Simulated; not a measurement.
All-electron atom: Mc in [Rn] 5f14 6d10 7s2 7p3 (a chosen configuration; the ground configuration is not known). Calculated with a radial shooting solver on a logarithmic mesh with Libxc functionals: scalar-relativistic Kohn-Sham, r2SCAN, spin-polarised, spherical densities, finite nucleus; open shells are filled with parallel spins first (spin-orbit coupling, left out, can overturn this in heavy ions); meta-GGA in the generalised Kohn-Sham scheme; Fermi nuclear charge, rms radius 6.1 fm (estimated from 0.836 A^(1/3) + 0.57 fm).

Local quantities along the radius. ELF = 1/(1 + alpha^2) is the electron localisation function; alpha = (tau - tau_W)/tau_unif compares the Pauli kinetic energy density with that of the uniform gas (summed over spins); 4 pi r^2 rho is in e/bohr. tau is taken from the large components.

r (bohr),ELF,alpha,4 pi r^2 rho
0.001338,0.999,0.02365,103.3
0.001843,0.999,0.03483,130.7
0.002538,0.997,0.05544,157.5
0.003496,0.991,0.09750,178.1
0.004814,0.964,0.1931,185.9
0.00663,0.846,0.4270,177.3
0.00913,0.533,0.9362,159.3
0.01257,0.334,1.414,153.5
0.01731,0.471,1.061,181.6
0.02384,0.718,0.6269,229.4
0.03284,0.725,0.6163,240.1
0.04522,0.432,1.146,201.4
0.06227,0.416,1.185,203.3
0.08645,0.689,0.6718,243.8
0.119,0.486,1.028,194.8
0.1639,0.423,1.168,172.5
0.2258,0.702,0.6523,184.2
0.3109,0.372,1.300,100.5
0.4282,0.516,0.9679,81.17
0.5897,0.606,0.8062,68.86
0.812,0.430,1.150,37.10
1.118,0.555,0.8946,22.31
1.54,0.524,0.9526,11.61
2.121,0.467,1.068,4.952
2.921,0.576,0.8573,1.977
4.022,0.613,0.7941,0.6920
5.539,0.325,1.442,0.1480
7.628,0.032,5.491,0.01339
10.5,0.000,45.79,0.0003973

On this mesh the ELF has minima near r = 0.013, 0.053, 0.14, 0.36, 0.81, 2.1 bohr, which separate the shells, and maxima near 0.028 (0.76), 0.086 (0.69), 0.23 (0.70), 0.50 (0.65), 1.3 (0.56), 3.4 (0.63).

Timing: the run behind this took 0.38 s of wall time on one thread (processor not recorded).
